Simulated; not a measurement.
One composition, many first guesses: MoO2Cl2. Multiplicity 1 throughout.

Calculation: B3LYP (VWN5)/def2-TZVP with def2 ECPs, restricted.

```csv
,start,first stationary point,final structure,point group,ΔE (kcal/mol)
A,"square planar, trans Cl/O, Cl/O","saddle of order 2 (C2v; four-coordinate with largest angles of 171° and 171°, trans Cl/O, Cl/O; against the end: Cl–Mo 2.40 against 2.26 Å; sorted bond angles differing by up to 62°)","same bonds, tetrahedral",C2v,0.0
B,square pyramidal with the centre at the apex,"first-order saddle (Cs; four-coordinate with largest angles of 163° and 163°, trans Cl/O, Cl/O; against the end: Cl–Mo 2.40 against 2.26 Å; sorted bond angles differing by up to 53°)","same bonds, tetrahedral",C2v,0.0
C,tetrahedral,minimum,"same bonds, tetrahedral",C2v,0.0
D,"seesaw, trans O/O",minimum,"same bonds, tetrahedral",C2v,0.0
E,square pyramidal with the centre at the apex,"first-order saddle (Cs; four-coordinate with largest angles of 163° and 163°, trans Cl/O, Cl/O; against the end: Cl–Mo 2.40 against 2.26 Å; sorted bond angles differing by up to 53°)","same bonds, tetrahedral",C2v,0.0
F,"trigonal monopyramidal, Cl at the apex",minimum,"same bonds, tetrahedral",C2v,0.0
G,"square planar, trans Cl/O, Cl/O","saddle of order 2 (C2v; four-coordinate with largest angles of 171° and 171°, trans Cl/O, Cl/O; against the end: Cl–Mo 2.40 against 2.26 Å; sorted bond angles differing by up to 62°)","same bonds, tetrahedral",C2v,0.0
```

A symmetric start tends to keep its symmetry and may stop on a saddle point; such points were followed down their imaginary modes. ΔE is the electronic energy of the final structure above the lowest one found. Bonds are judged by distance (1.2 times the sum of covalent radii, 1.32 for bridging hydrogen, 1.5 where pieces are held stiffly; atoms across a flat four-ring of two O, N, S or halogen bridges, and doubly bridged s-block atoms, are not joined). An optimiser finds the nearest stationary point, so a lower structure may exist.
